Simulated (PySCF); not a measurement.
Isomers of C5H4F4O2, one GFN2-xTB conformer each. Single-point energies are computed at PBE0/pcSseg-1 (PySCF, gas phase, no added dispersion term), electronic only.

Task: Rank them by PBE0/pcSseg-1 energy, lowest first (kJ/mol).
A. `[F:1]/[CH:2]=[CH:3]/[O:4]/[CH:5]=[C:6](\[F:7])[O:8][CH:9]([F:10])[F:11]` with C2–C3–O4–C5 178°, C3–O4–C5–C6 178°, C5–C6–O8–C9 -128°, C6–O8–C9–F10 -166°
B. `[F:1][C@@H:2]1[CH:3]=[C:4]([O:5][C:6]([F:7])([F:8])[F:9])[O:10][CH2:11]1` with C3–C4–O5–C6 175°

Result: B (0.0), A (177.6).

GFN2-xTB itself gives, in the same order: 0.0, 165.3. Both levels put the same isomer lowest.

Task: Which frontier levels, dipoles and rotational constants go with these structures?

Result: 
```tsv
SMILES	HOMO (eV, PBE0/pcSseg-1)	LUMO (eV)	dipole (D)	A, B, C (MHz)
F[C@@H]1C=C(OC(F)(F)F)OC1	-7.27	0.11	2.33	3004, 598.2, 567.3
F/C=C/O/C=C(\F)OC(F)F	-6.56	0.13	0.40	3655, 333.3, 321.2
```

Of two timed runs behind this (PBE0/pcSseg-1 NMR shielding; inputs of 15 atoms), the shorter needed 34 s of wall time and the longer 53 s, on one thread (processor not recorded).
